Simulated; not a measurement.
Question: Charge is removed step by step from the 5f level of neutral seaborgium, starting from [Rn] 5f14 6d4 7s2. All-electron calculation, scalar-relativistic Kohn-Sham, PBE, spin-unpolarised, spherical densities, point nucleus. Program: a radial shooting solver on a logarithmic mesh with Libxc functionals. At the starting occupation the eigenvalue is -29.649 eV. Estimate the energy to remove one whole electron from this level, the eigenvalue at the end, and how far E(n) bends from a straight line.

Answer: Delta-SCF 36.987 eV; final eigenvalue -44.616 eV; the deviation from the straight line is -1.874 eV at 0.5 electron removed, the largest on the grid computed. Slater's transition state (half an electron removed) gives 36.798 eV. Integrating minus the eigenvalue over the occupation (Janak's theorem) gives 36.909 eV. In this scalar-relativistic scheme the density is built from large components alone, so the theorem holds only approximately. The mean slope of the eigenvalue, de/dn, is 15.0 eV per electron.

Run times: 5 timed runs behind this took 0.23 to 0.24 s of wall time each (median 0.23 s), on one thread (processor not recorded).
